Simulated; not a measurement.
C3H9SSi, charge -1, singlet, at a GFN2-xTB geometry (a state made from the parent by changing its charge) (a gas-phase anion, which may not be bound at this level); MP2/STO-3G.

A correct input:

The program was given this input:
Input:
```yaml
crystal:
  periodic: [false, false, false]
  atoms:
    - {symbol: C, position_ang: [-0.66527905, 1.39158027, -1.26798844]}
    - {symbol: Si, position_ang: [-0.03507884, -0.04241848, -0.15351759]}
    - {symbol: C, position_ang: [1.43819436, -0.76993238, -1.15138511]}
    - {symbol: C, position_ang: [-1.40188933, -1.38222373, -0.33324230]}
    - {symbol: S, position_ang: [0.40325756, 0.48763215, 1.76479966]}
    - {symbol: H, position_ang: [-0.88868398, 1.07031541, -2.28394357]}
    - {symbol: H, position_ang: [-1.56974025, 1.82811284, -0.85120668]}
    - {symbol: H, position_ang: [0.07778923, 2.18330239, -1.32581044]}
    - {symbol: H, position_ang: [1.82554760, -1.66085812, -0.66299329]}
    - {symbol: H, position_ang: [1.16582809, -1.04088496, -2.17005435]}
    - {symbol: H, position_ang: [2.25285442, -0.05177741, -1.20523852]}
    - {symbol: H, position_ang: [-1.60814861, -1.63892436, -1.37095497]}
    - {symbol: H, position_ang: [-2.33142107, -1.04009766, 0.11535357]}
    - {symbol: H, position_ang: [-1.11119842, -2.29398882, 0.18299504]}
basis:
  gaussian:
    orbitals: STO-3G
total_charge: -1
magnetization: {spin_polarized: false}
correlation: {method: mp2}
```

It converges to -796.35082 Eh.

Edit:
```diff
 magnetization: {spin_polarized: false}
-correlation: {method: mp2}
+correlation: {method: "DLPNO-CCSD(T)"}
```

Task: Predict the outcome of the edited job.

Result: The method is typed in another program's spelling. The program stops before any SCF cycle: `Error: YAML parse error: error: line 23 column 23: unknown variant 'DLPNO-CCSD(T)', expected one of mp2, rpa, ccsd, ccsd_t, bccd, bccd_t, ccsdt, ccsdt_q, ccsdt_q_b, ccsdtq, fci, sc_nevpt2, fic_nevpt4_sd, fic_mrcisd_q, fic_mrcisd_q_relaxed`.

Edit:
Input:
```diff
   atoms:
-    - {symbol: C, position_ang: [-0.66527905, 1.39158027, -1.26798844]}
-    - {symbol: Si, position_ang: [-0.03507884, -0.04241848, -0.15351759]}
-    - {symbol: C, position_ang: [1.43819436, -0.76993238, -1.15138511]}
-    - {symbol: C, position_ang: [-1.40188933, -1.38222373, -0.33324230]}
-    - {symbol: S, position_ang: [0.40325756, 0.48763215, 1.76479966]}
-    - {symbol: H, position_ang: [-0.88868398, 1.07031541, -2.28394357]}
-    - {symbol: H, position_ang: [-1.56974025, 1.82811284, -0.85120668]}
-    - {symbol: H, position_ang: [0.07778923, 2.18330239, -1.32581044]}
-    - {symbol: H, position_ang: [1.82554760, -1.66085812, -0.66299329]}
-    - {symbol: H, position_ang: [1.16582809, -1.04088496, -2.17005435]}
-    - {symbol: H, position_ang: [2.25285442, -0.05177741, -1.20523852]}
-    - {symbol: H, position_ang: [-1.60814861, -1.63892436, -1.37095497]}
-    - {symbol: H, position_ang: [-2.33142107, -1.04009766, 0.11535357]}
-    - {symbol: H, position_ang: [-1.11119842, -2.29398882, 0.18299504]}
+    - {symbol: C, position_ang: [-1.25719520, 2.62970559, -2.39615088]}
+    - {symbol: Si, position_ang: [-0.06628940, -0.08015931, -0.29010620]}
+    - {symbol: C, position_ang: [2.71779345, -1.45496133, -2.17580252]}
+    - {symbol: C, position_ang: [-2.64918689, -2.61202429, -0.62973668]}
+    - {symbol: S, position_ang: [0.76204635, 0.92149121, 3.33498802]}
+    - {symbol: H, position_ang: [-1.67936933, 2.02260299, -4.31602783]}
+    - {symbol: H, position_ang: [-2.96637916, 3.45463259, -1.60854750]}
+    - {symbol: H, position_ang: [0.14700034, 4.12584356, -2.50541862]}
+    - {symbol: H, position_ang: [3.44978499, -3.13856698, -1.25287574]}
+    - {symbol: H, position_ang: [2.20309580, -1.96698750, -4.10080840]}
+    - {symbol: H, position_ang: [4.25727785, -0.09784512, -2.27757072]}
+    - {symbol: H, position_ang: [-3.03896044, -3.09711818, -2.59072942]}
+    - {symbol: H, position_ang: [-4.40574730, -1.96549972, 0.21798665]}
+    - {symbol: H, position_ang: [-2.09986068, -4.33501060, 0.34581051]}
 basis:
```

Task: What happens when this is run?

Result: Coordinates in bohr were typed under position_ang. The run ends without an error, but with the wrong result: -794.14925 Eh against -796.35082 Eh for the correct input (2.20 Eh).

Edit:
```diff
     orbitals: STO-3G
-total_charge: -1
+total_charge: -1.5
 magnetization: {spin_polarized: false}
```

Task: Predict the outcome of the edited job.

Result: The charge isn't a whole number. The program stops before any SCF cycle: `Error: invalid value for 'total_charge': a molecule in open space takes a whole number`.

Edit:
```diff
   atoms:
-    - {symbol: C, position_ang: [-0.66527905, 1.39158027, -1.26798844]}
+    - {symbol: C, position: [-0.66527905, 1.39158027, -1.26798844]}
```

Task: What happens when this is run?

Result: position was typed without its unit. The program stops before any SCF cycle: `Error: invalid value for 'crystal.atoms': an atom of a molecule in open space has symbol and position_ang alone`.

Edit:
```diff
 total_charge: -1
-magnetization: {spin_polarized: false}
+magnetization: {spin_polarized: true, initial_magnetization: 2}
 correlation: {method: mp2}
```

Task: Predict the outcome of the edited job.

Result: 2 unpaired electrons were typed, another state of the same parity. The run ends without an error, but with the wrong result: -796.10206 Eh against -796.35082 Eh for the correct input (156.1 kcal/mol). Signs: <S^2> 2.00 in place of 0.00.
